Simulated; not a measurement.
The gradient vanishes at this geometry of CrO2F2.

```xyz
5

Cr     0.1222     0.1222    -0.0014
O      1.6614    -0.0538     0.0004
O     -0.0538     1.6614     0.0004
F     -1.6781    -0.0518     0.0003
F     -0.0518    -1.6781     0.0003
```
Charge 0, spin multiplicity 1.

### Question
Minimum or saddle, according to PBE0-D3(BJ)/def2-TZVP, restricted?

### Answer
Saddle of order 2, 309i, 67i cm⁻¹. Vibrational wavenumbers (cm⁻¹): 309i, 67i, 293, 392, 480, 547 (the lowest ones). The lowest imaginary mode moves mainly O2, O3, F4, F5. Stepping along it and relaxing lowers the energy by 96.5 kcal/mol: the bonds are kept, in a shape that is tetrahedral (that point against this one: Cr–F 1.70 against 1.81 Å; sorted bond angles differing by up to 58°), and the point group is then C2v (minimum). The finite-difference Hessian keeps the D3 coordination weights fixed.
